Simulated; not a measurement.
input.yaml

```yaml
crystal:
  periodic: [false, false, false]
  atoms:
    - { symbol: Ga, position_ang: [0.0, 0.0, 0.0] }
    - { symbol: Cl, position_ang: [0.0, 0.0, 2.49] }
    - { symbol: H, position_ang: [1.3596, 0.0, -0.785] }
    - { symbol: H, position_ang: [-1.3596, 0.0, -0.785] }
    - { symbol: Si, position_ang: [0.0, 0.0, 4.92] }
    - { symbol: H, position_ang: [-0.7436, -1.1581, 5.4074] }
    - { symbol: H, position_ang: [1.3747, -0.0649, 5.4074] }
    - { symbol: H, position_ang: [-0.6311, 1.223, 5.4074] }
magnetization:
  spin_polarized: true
  initial_magnetization: 1
basis:
  gaussian: { orbitals: def2-SVP }
hamiltonian:
  xc: pbe0
relax:
  f_tol: 0.15
  max_steps: 25
  restrain:
    - { distance: [1, 4], at: 3.33, k: 30.0 }
    - { distance: [0, 1], at: 2.24, k: 30.0 }
output:
  orbitals: {}
```

Command:

```bash
$ dft run input.yaml --threads 4 --pin off --max-ram 5120MiB --backend cpu --events-out ev --progress --plain --runs-dir out
```

Hardware: 4 threads of Intel(R) Xeon(R) CPU @ 2.60GHz (Ice Lake) (shared host).

Question: Roughly how long does this run take, and how much memory?

Answer: 10 s, with a peak of 0.3 GiB, for 6 ionic steps.
